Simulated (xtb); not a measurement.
Cl₂Fe, quintet, at a GFN2-xTB geometry (bent here, whereas the free molecule is linear and so has no permanent dipole moment).

Here is a job for xtb.
```
$ xtb mol.xyz --gfn 1 --uhf 4 --alpb ch2cl2 --json

# file mol.xyz
3

Fe    -0.40815377     0.20857746    -0.36293014
Cl     1.54992816     0.14750098    -0.93808064
Cl    -0.92569298    -0.46650180     1.49315026
```

### Question
What does this run give for the partial charges in atom order, total energy, dipole moment?

### Answer

```
Property                                               Result
-----------------------------  ------------------------------
partial charges in atom order  Fe1 0.07, Cl2 -0.03, Cl3 -0.03
total energy                                    -11.470008 Ha
dipole moment                                          1.98 D
```
